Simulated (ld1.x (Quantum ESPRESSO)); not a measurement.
# PBEsol TM dataset for neodymium, non-relativistic all-electron reference.

| Item | Value |
| --- | --- |
| Element | neodymium |
| Generator | ld1.x (Quantum ESPRESSO) 7.5 |
| Type | norm-conserving Troullier–Martins (Kleinman–Bylander form) |
| Functional | PBEsol |
| Relativity | non-relativistic |
| Frozen core | [Kr] 4d10 |
| Valence charge | 14 |
| Reference configuration | 4f4 5s2 5p6 5d0 6s2 6p0 |
| Partial waves | 5s (bound): rc 2.05 bohr; 5p (bound): rc 1.80 bohr; 5d (bound, empty): rc 2.60 bohr; 4f (bound): rc 1.30 bohr |
| Local potential | all-electron potential smoothed inside 1.80 bohr (lloc = -1) |
| Core correction | none |

Occupied shells without a wave of their own: 6s. They enter only through the test configuration that unscreens the potential.

All-electron outer shells of the reference configuration (PBEsol, non-relativistic, ld1.x):

| shell | level (eV) | outermost node (bohr) | outermost maximum (bohr) |
| --- | --- | --- | --- |
| 4p | -217.05 | 0.32 | 0.60 |
| 4d | -119.10 | 0.29 | 0.62 |
| 5s | -36.26 | 0.76 | 1.39 |
| 5p | -21.66 | 0.79 | 1.54 |
| 4f | -4.71 | – | 0.65 |
| 6s | -3.32 | 1.88 | 4.03 |
| 5d | -2.50 | 0.88 | 2.16 |
| 6p | -1.34 | 2.18 | 5.11 |

(1) Is a potential produced?

## Answers

(1) No. ld1.x (Quantum ESPRESSO) 7.5 stopped with "run_pseudo: Errors in PS-KS equation": the pseudo-atom solver did not find the valence states with the expected number of nodes, which is the usual sign of a ghost state. Before that it printed "Warning: n=4, l=3 expected 0 nodes, found 1".

Cost: the run behind this lasted 0.85 s of wall time on one thread (processor not recorded).
